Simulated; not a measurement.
The numbers below are computed, except where a source is named.
Ag, configuration [Kr] 4d10 5s1. Level of theory: Dirac Kohn-Sham, BLYP, spin-unpolarised, spherical densities, point nucleus (a radial shooting solver on a logarithmic mesh with Libxc functionals).

X-ray form factor f0, the Fourier transform of the density (f0(0) = 47):

sin(theta)/lambda (1/angstrom),f0 (electrons)
0.05,46.144
0.1,43.947
0.15,41.092
0.2,38.063
0.25,35.115
0.3,32.377
0.4,27.737
0.5,24.231
0.6,21.641
0.8,18.056
1,15.291
1.25,12.221
1.5,9.694
2,6.665

The calculation behind this needed 0.19 s of wall time on one thread (processor not recorded).
